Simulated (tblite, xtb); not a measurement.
H2ClSi, charge +1, singlet, geometry from GFN2-xTB (a state made from the parent by changing its charge). Base run: GFN1-xTB (xtb).

The xtb input:
```
$ xtb mol.xyz --gfn 1 --chrg 1 --json

# file mol.xyz
4

Si    -0.94269567     0.01012546    -0.02707879
Cl     0.98099277    -0.01053681     0.02817887
H     -1.72598901     1.23865864    -0.06654742
H     -1.75314884    -1.20128934    -0.03339030
```

Programs used: tblite, xtb; a row that names a program was run with it.

The base run was repeated with changes; each row names its change, and settings that it needs were set with it.

```
change                                                         ΔE vs base (mEh)  HOMO-LUMO gap (eV)  SCF cycles
-------------------------------------------------------------  ----------------  ------------------  ----------
base                                                                      0.000                5.26           9
etemp = 5000                                                             -0.209                5.26           9
program = tblite; method = gfn1; option = --spin-polarized                0.000                   -           -
program = tblite; method = gfn1; option = (--efield, 0,0,0.1)            -0.006                   -           -
gbsa = methanol                                                      (withheld)          (withheld)           9
acc = 30                                                                  0.000                5.26           8
file = coord                                                              0.000                5.26           9
```

Task: What belongs in the gaps?

Result: 
- gbsa = methanol, ΔE vs base (mEh): -85.147
- gbsa = methanol, HOMO-LUMO gap (eV): 5.16

ALPB and GBSA are two models with their own fitted parameters for each solvent, which aren't always the measured dielectric constant.
